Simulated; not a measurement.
Correlation energies from several functionals, in hartree. Species: Tl+ [Hg]; Rh4+ [Kr] 4d5; Cs4+ [Kr] 4d10 5s2 5p3. Method: non-relativistic Kohn-Sham, exchange-only LDA, spin-polarised, spherical densities, point nucleus; computed with a radial shooting solver on a logarithmic mesh with Libxc functionals. Every spin shell is full or empty, so the densities are truly spherical. Functionals are evaluated on that one density, not self-consistently.

functional      Tl+     Rh4+     Cs4+
PW92        -8.3917  -3.9636  -5.0559
PZ          -8.3989  -3.9549  -5.0528
Wigner      -4.3370  -2.1116  -2.6845
Chachiyo    -8.3004  -3.9062  -4.9913
PBE         -4.9405  -2.1559  -2.8067
PBEsol      -5.5294  -2.4488  -3.1765
LYP         -4.3716  -2.0679  -2.6440
PW91        -5.2997  -2.3405  -3.0403
AM05        -7.9093  -3.6869  -4.7204
OP (B88)    -4.2857  -2.0057  -2.5660
TPSS        -4.9388  -2.1576  -2.8070
revTPSS     -4.9805  -2.1823  -2.8374
SCAN        -4.9790  -2.1412  -2.8064
r2SCAN      -4.9948  -2.1569  -2.8242
B95         -6.1343  -2.6348  -3.4694

Cost: 3 timed runs behind this took 0.13 to 0.22 s of wall time each, on one thread (processor not recorded).
